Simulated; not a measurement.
The numbers below are computed, except where a source is named.
The mean radii <r> (bohr) of the occupied orbitals of an atom or ion are listed with their occupations. Code: a radial shooting solver on a logarithmic mesh with Libxc functionals. Model: Dirac Kohn-Sham, PBE, spin-unpolarised, spherical densities, finite nucleus; Fermi nuclear charge, rms radius of each element as measured or else 0.836 A^(1/3) + 0.57 fm.

| orbital | occ. | <r> |
|---|---|---|
| 1s1/2 | 2 | 0.01162 |
| 2s1/2 | 2 | 0.04784 |
| 2p1/2 | 2 | 0.03804 |
| 2p3/2 | 4 | 0.04974 |
| 3s1/2 | 2 | 0.1253 |
| 3p1/2 | 2 | 0.1169 |
| 3p3/2 | 4 | 0.1377 |
| 3d3/2 | 4 | 0.1180 |
| 3d5/2 | 6 | 0.1240 |
| 4s1/2 | 2 | 0.2699 |
| 4p1/2 | 2 | 0.2664 |
| 4p3/2 | 4 | 0.3057 |
| 4d3/2 | 4 | 0.2988 |
| 4d5/2 | 6 | 0.3099 |
| 4f5/2 | 6 | 0.2914 |
| 4f7/2 | 8 | 0.2967 |
| 5s1/2 | 2 | 0.5431 |
| 5p1/2 | 2 | 0.5568 |
| 5p3/2 | 4 | 0.6341 |
| 5d3/2 | 4 | 0.6795 |
| 5d5/2 | 6 | 0.7028 |
| 6s1/2 | 2 | 1.063 |
| 6p1/2 | 1 | 1.120 |
| 5f5/2 | 6 | 0.8231 |
| 5f7/2 | 1 | 0.8356 |

Name the element and its charge.

Answer. Z = 102, nobelium, charge +14: No14+ in [Hg] 5f(5/2: 6, 7/2: 1) 6p(1/2: 1, 3/2: 0). The 1s radius gives Z: for a bare nucleus <r> = (2 gamma + 1)/(2Z) with gamma = sqrt(1 - (Z/c)^2), 0.01145 bohr for Z = 102, and screening makes it slightly larger (0.01162 here). The occupations add up to 88, and the charge is Z minus that.

Run time: the calculation behind this needed 0.24 s of wall time on one thread (processor not recorded).
